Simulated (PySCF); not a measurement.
# What settings do to a single point of [Eu(C4H4)2]−

The sound run of [Eu(C4H4)2]− (singlet in the valence; each metal's 4f electrons, 6 of them, lie in its core potential, out of spins and levels) uses PySCF 2.14.0, RKS B3LYP, Eu lcecp-1-SVP with ECP52, C def2-SVP, H def2-SVP; non-relativistic Hamiltonian with scalar-relativistic core potentials where named; density fitting; no spin-orbit coupling, grid (50, 194), threshold 1e-8 Eh and 55 cycles, at the relaxed geometry:

```xyz
17

Eu   -0.7473    0.0232    0.0051
C     1.0108    0.1973    1.9902
C    -0.1099    1.0344    2.3394
C    -0.9556   -0.1594    2.5481
C     0.2119   -0.9974    2.1807
H     2.0260    0.3880    1.6289
H    -0.2420    2.1052    2.5202
H    -1.7580   -0.3424    3.2703
H     0.4518   -2.0550    2.3133
C     0.9805   -0.2270   -1.9998
C    -0.1743   -1.0572   -2.2767
C    -0.9852    0.1585   -2.5412
C     0.2121    0.9690   -2.2437
H     1.9929   -0.4232   -1.6336
H    -0.3038   -2.1146   -2.5230
H    -1.7933    0.3254   -3.2612
H     0.4528    2.0334   -2.3170
```

There Eu1 has a Mulliken charge of 0.41 e and the dipole about the centre of mass is 3.67 D. Each run below changes one thing and starts from free metal ions and neutral atoms unless it says otherwise; with 55 cycles, smearing, a level shift and second-order steps follow where DIIS fails, and their cycles count. Energy shifts count from the sound run. On f atoms grids over 110 angular points are at least (60, 302).

```csv
change,outcome,cycles,energy shift (eV),largest force component (eV/Å),charge on Eu1 (e),dipole about the centre of mass (D)
"start from the bare core Hamiltonian, limit 56 cycles",converged,18,0.0000,0.01,0.41,3.67
threshold 0.001,converged,6,0.0008,0.03,0.41,3.64
"grid (99, 590)",converged,12,0.0003,0.01,0.41,3.67
```

Task: How does the run with this change end: spin (2S) set to 3, limit 71 cycles?

Result: outcome refused.

Forces carry noise of the integration grid, about 0.01 to 0.03 eV/Å.

No frequency check is given that shows the relaxed geometry to be a minimum, and it was reached by following one of several unstable modes of a saddle point. An lcecp potential fixes the number of 4f electrons, so in runs with it no electron can move into or out of that shell.

Timing: 5 of the runs behind this (PySCF; inputs of 17 atoms) took 11 s to 8.2 min of wall time each (median 33 s), on 4 threads of Arm Neoverse V2. The hosts were shared with other jobs.
